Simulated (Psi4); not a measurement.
H$_{3}$Ge, charge +1, singlet, at a GFN2-xTB geometry (a state made from the parent by changing its charge); Psi4 1.11 with B97M-V/def2-SVPD.

Here is a job for Psi4.
```
memory 2 GB

molecule mol {
1 1
Ge    0.000000   -0.000000    0.000000
H    -0.889712   -1.248412    0.024279
H    -0.636131    1.394986    0.007805
H     1.525843   -0.146574   -0.032085
}

set {
  basis def2-svpd
  reference rks
}

energy('b97m-v')
print_variables()
```

Write the output that Psi4 gives for this input, abridged.


```
   => Loading Basis Set <=

    Name: DEF2-SVPD
    Role: ORBITAL
    Keyword: BASIS

         ---------------------------------------------------------
                                   SCF
               by Justin Turney, Rob Parrish, Andy Simmonett
                          and Daniel G. A. Smith
                              RKS Reference
         ---------------------------------------------------------

  ==> Geometry <==

    Molecular point group: c1
    Full point group: C1

    Geometry (in Angstrom), charge = 1, multiplicity = 1:

       Center              X                  Y                   Z               Mass
    ------------   -----------------  -----------------  -----------------  -----------------
         GE           0.000000000000    -0.000000000000     0.000000013098    73.921177761000
         H           -0.889712000000    -1.248412000000     0.024279013098     1.007825032230
         H           -0.636131000000     1.394986000000     0.007805013098     1.007825032230
         H            1.525843000000    -0.146574000000    -0.032084986902     1.007825032230

  Running in c1 symmetry.

  Rotational constants: A =      4.74374  B =      4.74374  C =      2.37187 [cm^-1]
  Rotational constants: A = 142213.84748  B = 142213.78744  C =  71106.90873 [MHz]
  Nuclear repulsion =   33.731732100354641

  Charge       = 1
  Multiplicity = 1
  Electrons    = 34
  Nalpha       = 17
  Nbeta        = 17

  ==> Algorithm <==

  SCF Algorithm Type is DF.
  DIIS enabled.
  MOM disabled.
  Fractional occupation disabled.
  Guess Type is SAD.
  Energy threshold   = 1.00e-06
  Density threshold  = 1.00e-06
  Integral threshold = 1.00e-12

  ==> Primary Basis <==

  Basis Set: DEF2-SVPD
    Blend: DEF2-SVPD
    Number of shells: 26
    Number of basis functions: 62
    Number of Cartesian functions: 66
    Spherical Harmonics?: true
    Max angular momentum: 2

  ==> DFT Potential <==

   => LibXC <=

    Version 7.1.2
    S. Lehtola, C. Steigemann, M. J. T. Oliveira, and M. A. L. Marques,  SoftwareX 7, 1–5 (2018) (10.1016/j.softx.2017.11.002)

   => Composite Functional: B97M-V <=

    B97M-V GGA Exchange-Correlation Functional

    N. Mardirossian and M. Head-Gordon,  J. Chem. Phys. 142, 074111 (2015) (10.1063/1.4907719)

    Deriv               =              1
    GGA                 =           TRUE
    Meta                =           TRUE

    Exchange Hybrid     =          FALSE
    MP2 Hybrid          =          FALSE

   => Exchange-Correlation Functionals <=

    1.0000   B97M-V exchange-correlation functional

   => LibXC Density Thresholds  <==

    XC_MGGA_XC_B97M_V:  1.00E-15

   => VV10 Non-Local Parameters <=

    VV10 B              =     6.0000E+00
    VV10 C              =     1.0000E-02

   => Molecular Quadrature <=

    Radial Scheme          =       TREUTLER
    Pruning Scheme         =           NONE
    Nuclear Scheme         =       TREUTLER

    Blocking Scheme        =         OCTREE
    BS radius alpha        =              1
    Pruning alpha          =              1
    Radial Points          =             75
    Spherical Points       =            302
    Total Points           =          88029
    Total Blocks           =            718
    Max Points             =            256
    Max Functions          =             62
    Weights Tolerance      =       1.00E-15

   => Loading Basis Set <=

    Name: (DEF2-SVPD AUX)
    Role: JKFIT
    Keyword: DF_BASIS_SCF

  ==> Integral Setup <==

  SCF_SUBTYPE=INCORE selected. In-core MEM_DF algorithm will be used.
  Using in-core AOs.

  ==> MemDFJK: Density-Fitted J/K Matrices <==

    J tasked:                   Yes
    K tasked:                    No
    wK tasked:                   No
    Algorithm:                 Core
    Schwarz Cutoff:           1E-12
    Mask sparsity (%):       0.0000
    Fitting Condition:        1E-10

   => Auxiliary Basis Set <=

  Basis Set: (DEF2-SVPD AUX)
    Blend: DEF2-UNIVERSAL-JKFIT
    Number of shells: 78
    Number of basis functions: 320
    Number of Cartesian functions: 431
    Spherical Harmonics?: true
    Max angular momentum: 5

  Minimum eigenvalue in the overlap matrix is 1.1817039663E-03.
  Reciprocal condition number of the overlap matrix is 2.2293322381E-04.
    Using symmetric orthogonalization.

  ==> Pre-Iterations <==

  SCF Guess: Superposition of Atomic Densities via on-the-fly atomic UHF (no occupation information).

   -------------------------
    Irrep   Nso     Nmo
   -------------------------
     A         62      62
   -------------------------
    Total      62      62
   -------------------------

  ==> Iterations <==

                           Total Energy        Delta E     RMS |[F,P]|

   @DF-RKS iter SAD: -2074.84426285512973   -2.07484e+03   0.00000e+00
   @DF-RKS iter   1: -2076.58079566353717   -1.73653e+00   3.84583e-02 ADIIS/DIIS
   @DF-RKS iter   2: -2074.08773786074880    2.49306e+00   7.83328e-02 ADIIS/DIIS
   @DF-RKS iter   3: -2077.74348919551358   -3.65575e+00   9.42917e-03 ADIIS/DIIS
   @DF-RKS iter   4: -2077.80366199303671   -6.01728e-02   5.45049e-04 ADIIS/DIIS
   @DF-RKS iter   5: -2077.80388353174703   -2.21539e-04   2.00552e-05 DIIS
   @DF-RKS iter   6: -2077.80388418624716   -6.54500e-07   5.75124e-06 DIIS
   @DF-RKS iter   7: -2077.80388425808223   -7.18351e-08   4.78267e-07 DIIS
  Energy and wave function converged.

  ==> Post-Iterations <==

   Electrons on quadrature grid:
      Ntotal   =   33.9999981860 ; deviation = -1.814e-06

    Orbital Energies [Eh]
    ---------------------

    Doubly Occupied:

[...]
    Virtual:

[...]
    Final Occupation by Irrep:
              A
    DOCC [    17 ]
    NA   [    17 ]
    NB   [    17 ]

  @DF-RKS Final Energy: -2077.80388425808223

   => Energetics <=

    Nuclear Repulsion Energy =             33.7317321003546411
    One-Electron Energy =               -2952.2132570867233881
    Two-Electron Energy =                 920.1643883264871420
    DFT Exchange-Correlation Energy =     -79.6312133554551735
    Empirical Dispersion Energy =           0.0000000000000000
    VV10 Nonlocal Energy =                  0.1444657572542700
    Total Energy =                      -2077.8038842580822347

Computation Completed

Properties will be evaluated at   0.000000,   0.000000,   0.000000 [a0]

Properties computed using the SCF density matrix

 Multipole Moments:

 ------------------------------------------------------------------------------------
     Multipole            Electronic (a.u.)      Nuclear  (a.u.)        Total (a.u.)
 ------------------------------------------------------------------------------------

 L = 1.  Multiply by 2.5417464519 to convert [e a0] to [Debye]
 Dipole X            :         -0.0000205            0.0000000           -0.0000205
 Dipole Y            :         -0.0000405           -0.0000000           -0.0000405
 Dipole Z            :          0.0000018           -0.0000010            0.0000008
 Magnitude           :                                                    0.0000454

 ------------------------------------------------------------------------------------

  Variable Map:
  ----------------------------------------------------------------------------
[...]
  Array Variable Map:
  ----------------------------------------------------------------------------
[...]
[...]
```
